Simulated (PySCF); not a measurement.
C5H12ClSi (doublet state).
Cartesian coordinates in Å at the GFN2-xTB level; atoms count from 1:
```
atom  x, y, z in Å
C1    -2.439   -1.177   -0.152
Si2   -1.595    0.435    0.386
C3     0.248    0.430   -0.134
C4     0.929    1.727    0.291
C5     0.989   -0.802    0.448
C6     2.371   -0.926   -0.048
Cl7    3.672   -0.321    0.862
H8    -2.045   -2.037    0.382
H9    -2.314   -1.362   -1.216
H10   -3.504   -1.132    0.048
H11   -2.250    1.582   -0.257
H12   -1.680    0.578    1.845
H13    0.312    0.359   -1.226
H14    0.396    2.585   -0.112
H15    0.940    1.814    1.375
H16    1.957    1.771   -0.064
H17    0.435   -1.698    0.151
H18    0.988   -0.737    1.537
H19    2.578   -1.079   -1.093
```

The hyperfine couplings belong to this conformer and change with its torsions.

As a line formula: `C[SiH2][C@H](C[CH]Cl)C` [radical].

Level of theory: UKS B3LYP, pcH-1 on C Cl H Si, non-relativistic, mean-field spin-orbit, GIAO (PySCF 2.14.0). One conformer (not necessarily the lowest) at the GFN2-xTB geometry, without solvent, vibrations or thermal averaging. Couplings are sensitive to structure, and on GFN2-xTB geometries they can be far from those on DFT ones.

Question: Count the α and β electrons and give S(S+1).

Answer: 73 electrons with 2S = 1: 37 α and 36 β; S(S+1) = 0.75.

Mulliken spin populations, one withheld:

```tsv
atom	bound to	population
C1	Si2, H8, H9, H10	-0.0003
Si2	C1, C3, H11, H12	+0.0126
C3	Si2, C4, C5, H13	+0.0487
C4	C3, H14, H15, H16	-0.0008
C5	C3, C6, H17, H18	-0.0747
C6	C5, Cl7, H19	+0.9357
Cl7	C6	?
H8	C1	+0.0002
H9	C1	0.0000
H10	C1	+0.0006
H11	Si2	+0.0021
H12	Si2	-0.0003
H13	C3	-0.0016
H14	C4	+0.0005
H15	C4	+0.0004
H16	C4	-0.0009
H17	C5	+0.0216
H18	C5	+0.0043
H19	C6	-0.0388
```

Question: Complete the table.

Answer: The populations add up to Nα − Nβ = 1, and the others sum to 0.9093, so Cl7 holds +0.091.

Question: How is the spin shared among the elements?

Answer: Carbon +0.91, chlorine +0.09, silicon +0.01, hydrogen -0.01. The positive populations sum to 1.12, the negative ones to -0.12.

Question: With ⟨S²⟩ = 0.7540, find the sum of squared α–β overlaps and estimate the admixture of higher spin.

Answer: Σ|⟨iα|jβ⟩|² over occupied orbitals = Nβ − [⟨S²⟩ − S(S+1)] = 36 − 0.0040 = 35.9960. If the quartet state (S + 1) were the only admixture, its weight would be 0.0040/(2S + 2) = 0.13 %. For Kohn–Sham this describes the determinant of the orbitals, not the true wave function.

Question: What Fermi-contact NMR shifts do the couplings of C1, Si2, C4, C5, H8/H9/H10, H11, H13 imply at 298 K (Curie law, g = gₑ)?

Answer: δ = a_FC·h·gₑ μB S(S+1)/(3 g_N μN kT), with k/h = 20836.6 MHz/K:

```csv
nuclei,isotope,a_FC (MHz),g_N,contact shift (ppm)
C1,13C,0.34,1.4048,+36
Si2,29Si,-7.60,-1.1106,+1014
C4,13C,-2.32,1.4048,-244
C5,13C,-27.04,1.4048,-2850
H8/H9/H10,1H,0.66,5.5857,+18
H11,1H,4.18,5.5857,+111
H13,1H,-2.60,5.5857,-69
```

The sign follows the spin density at the nucleus: positive density means a positive shift. Entries for several nuclei are means.

Class means assume fast exchange of nuclei equivalent by connectivity; if that motion is slow, each nucleus keeps its own coupling.

On one thread of an Arm Neoverse V1, no GPU, on a shared host, this took 2.1 min of wall time (with the writing of density and orbital grids) and 1.1 GiB of memory at its peak.
